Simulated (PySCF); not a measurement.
# [W(Cp)(CO)2]2+ at several levels of theory

Computed with PySCF 2.14.0 (density fitting, no spin-orbit coupling) at the geometry relaxed with BP86:

```xyz
15
[W(Cp)(CO)2]2+ (quartet)
W     0.0000    0.3082   -0.1949
C     0.0000    1.2622    1.9646
C    -1.1700    0.4300    1.8568
C    -0.7274   -0.9136    1.6122
C     0.7274   -0.9136    1.6122
C     1.1700    0.4300    1.8568
H     0.0000    2.3550    2.1204
H    -2.2165    0.7684    1.9362
H    -1.3689   -1.8029    1.4904
H     1.3689   -1.8029    1.4904
H     2.2165    0.7684    1.9362
C     1.7003   -0.1024   -1.4997
O     2.6186   -0.3422   -2.1258
C    -1.7003   -0.1024   -1.4997
O    -2.6186   -0.3422   -2.1258
```

```csv
level,basis,state,HOMO (eV),gap (eV),charge on W1 (e),dipole about the centre of mass (D),largest force component (eV/Å)
BP86,"W def2-SVP with ECP60, C def2-SVP, H def2-SVP, O def2-SVP",quartet,-16.12,1.31,0.79,2.41,0.01
wB97X,the same,quartet,-19.34,7.61,0.91,1.51,2.35
```

HOMO and gap are taken over both spins. Charges are Mulliken's, which hang on the basis. The relaxation used the grid (50, 194), these runs (75, 302) or, all-electron (x2c bases, spin-free X2C Hamiltonian), (99, 590).

Q: A further run in the first row's basis gives HOMO (eV) -18.41, gap (eV) 5.85, charge on W1 (e) 0.85, dipole about the centre of mass (D) 1.80, largest force component (eV/Å) 2.45. Which level was it?
A. CAM-B3LYP
B. M06-L
C. HF

A: A. The others give HOMO -16.24 eV (M06-L); -19.58 eV (HF).

No frequency check is given that shows the relaxed geometry to be a minimum. Open shells may have lower solutions than the one found.

Cost: 5 timed runs behind this (inputs of 15 atoms) took 26 s to 4.2 min of wall time each (median 92 s), on 4 threads of Intel Xeon at 2.5 GHz (Skylake/Cascade Lake). The hosts were shared with other jobs.
